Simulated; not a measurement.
Relaxations of different proposals for one formula. Al(Et)2. Multiplicity 2 throughout.

Start A:

```xyz
15

Al    -0.0284    -0.0244    -1.0205
C      1.7339    -0.0244    -0.0031
C      2.4691    -1.3725     0.0527
H      1.6340     0.3646     1.0206
H      2.3808     0.7077    -0.5238
H      2.5848    -1.7902    -0.9467
H      1.9056    -2.0892     0.6490
H      3.4593    -1.2692     0.4955
C     -1.7942    -0.0244    -0.0011
C     -2.4261     1.3784    -0.0744
H     -1.6732    -0.3061     1.0567
H     -2.5044    -0.7576    -0.4148
H     -2.5873     1.6709    -1.1141
H     -1.7672     2.1215     0.3799
H     -3.3867     1.4150     0.4441
```
Charge 0, spin multiplicity 2.

Calculation: PBE0/def2-TZVP, unrestricted.

```csv
,start,first stationary point,final structure,point group,ΔE (kcal/mol)
A,ligands placed rigidly round Al1: bent 120,minimum,"same bonds, bent, 117°; against C: another conformation, C–Al–C–C torsions 48° against 16/180°",C2,0.5
B,ligands placed rigidly round Al1: bent 150,minimum,"same bonds, bent, 118°",C1,0.0
C,reference geometry (rough xTB geometry),minimum,"same bonds, bent, 118°",C1,0.0
D,ligands placed rigidly round Al1: bent 90,minimum,"same bonds, bent, 117°; against C: another conformation, C–Al–C–C torsions 48/49° against 16/180°",C2,0.5
```

ΔE is the electronic energy of the final structure above the lowest one found. Bonds are judged by distance (1.2 times the sum of covalent radii, 1.32 for bridging hydrogen, 1.5 where pieces are held stiffly; atoms across a flat four-ring of two O, N, S or halogen bridges, and doubly bridged s-block atoms, are not joined). An optimiser finds the nearest stationary point, so a lower structure may exist.
